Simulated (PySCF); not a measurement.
# Field gradients at the hydrogen positions

Species: C7H6.
Numbering: `[CH:1]#[C:2]/[CH:3]=[C:4]1[CH:5]=[C:6]/1[CH3:7]` (hydrogens: H8 on C1; H9 on C3; H10 on C5; H11, H12, H13 on C7)

Structure used (GFN2-xTB), in Å, numbered top down from 1:
```xyz
13
C7H6 angstrom
C      2.953   -0.732    0.455
C      2.171    0.164    0.288
C      1.255    1.220    0.093
C     -0.039    0.998   -0.071
C     -1.406    1.423   -0.286
C     -1.183    0.117   -0.172
C     -1.663   -1.263   -0.150
H      3.640   -1.511    0.600
H      1.658    2.224    0.083
H     -2.084    2.229   -0.430
H     -1.165   -1.834   -0.935
H     -1.400   -1.724    0.803
H     -2.742   -1.311   -0.294
```

Level: PBE0/pcSseg-1 (PySCF, non-relativistic); Q(2H) = 0.00286 b; rigid geometry, the same for H and D, with no vibrational averaging.

Problem. Rank these positions by the coupling χzz of a deuteron there, largest first.
A. H11 (methyl hydrogen)
B. H9 (vinylic hydrogen)
C. H8 (alkyne hydrogen)
D. H10 (vinylic hydrogen)

Solution. C (270 kHz), D (245 kHz), B (221 kHz), A (206 kHz).

Problem. What are Vzz, η and χzz (234.96 MHz × Q × Vzz) at all hydrogens?

Solution. 
```
atom  bonded to  bond length (Å)  Vzz (au)     η  χzz (kHz)
  H8         C1            1.049    0.4020  0.02        270
  H9         C3            1.082    0.3289  0.11        221
 H10         C5            1.063    0.3647  0.01        245
 H11         C7            1.091    0.3059  0.03        206
 H12         C7            1.091    0.3060  0.03        206
 H13         C7            1.089    0.3087  0.03        207
```

Problem. How does χzz go with the bond length over the 6 C–H bonds?

Solution. A straight-line fit has a slope of -15.1 kHz for each 0.01 Å, with a correlation coefficient of -1.00, over lengths from 1.049 to 1.091 Å. The longer bonds have the smaller couplings here.

Problem. Give the 2H NMR doublet splittings at H10 for a magnetic field along the z, y and x axes of the gradient: 3χ/2, 3χ(1 + η)/4, 3χ(1 − η)/4.

Solution. With |χ| = 245.1 kHz and η = 0.009: 368, 185 and 182 kHz, to first order and without motion.

Isolated species at its GFN2-xTB geometry, gas phase. GFN2-xTB bond lengths can be off by several hundredths of an ångström, more for odd bonds, and the gradients follow them. The basis is small and wasn't made for field gradients, so the couplings can be 20 % off.

The PBE0/pcSseg-1 NMR shielding run behind this (13 atoms in its input) needed 59 s (wall time) on one thread (processor not recorded).
